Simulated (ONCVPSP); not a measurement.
**americium (Am): ONCV pseudisation with LDA (Perdew-Zunger), fully relativistic reference atom.**

| Quantity | Value |
| --- | --- |
| Element | Am |
| Generator | ONCVPSP 4.0.1 |
| Type | optimised norm-conserving Vanderbilt (ONCV) |
| Functional | LDA (Perdew-Zunger) |
| Relativity | fully relativistic |
| Frozen core | [Xe] 4f14 5d10 |
| Valence charge | 17 |
| Reference configuration | 5f7 6s2 6p6 7s2 |
| Partial waves | 6s+7s: rc 2.65 bohr, ncon 4, nbas 9, qcut 3.9 1/bohr, 2 projectors; 6p: rc 2.80 bohr, ncon 3, nbas 6, qcut 5.3 1/bohr, 2 projectors, debl 2.7 Ha; d scattering state at 0.25 Ha: rc 2.85 bohr, ncon 4, nbas 7, qcut 4 1/bohr, 1 projector; 5f: rc 1.60 bohr, ncon 4, nbas 9, qcut 12.9 1/bohr, local |
| Local potential | the f channel |
| Core correction | Teter function, fcfact 4.75, rcfact 1.6 |

Open shells are filled in proportion to 2j + 1.

All-electron outer shells of the reference configuration (LDA (Perdew-Zunger), scalar-relativistic, ld1.x):

```json
{"shell": "6s", "level (eV)": "-51.07", "outermost node (bohr)": "0.73", "outermost maximum (bohr)": "1.26"}
{"shell": "6p", "level (eV)": "-23.03", "outermost node (bohr)": "0.83", "outermost maximum (bohr)": "1.52"}
{"shell": "7s", "level (eV)": "-4.07", "outermost node (bohr)": "1.66", "outermost maximum (bohr)": "3.39"}
{"shell": "5f", "level (eV)": "-2.68", "outermost node (bohr)": "0.41", "outermost maximum (bohr)": "0.96"}
```

Task: Does the generator finish with these settings?

Result: No. ONCVPSP 4.0.1 stopped with "oncvpsp_r: lschvkbb convergence ERROR, n= 4 l= 3": the bound-state solver with the separable projectors failed.

The ONCVPSP run behind this lasted 2.4 s of wall time on one thread (processor not recorded).
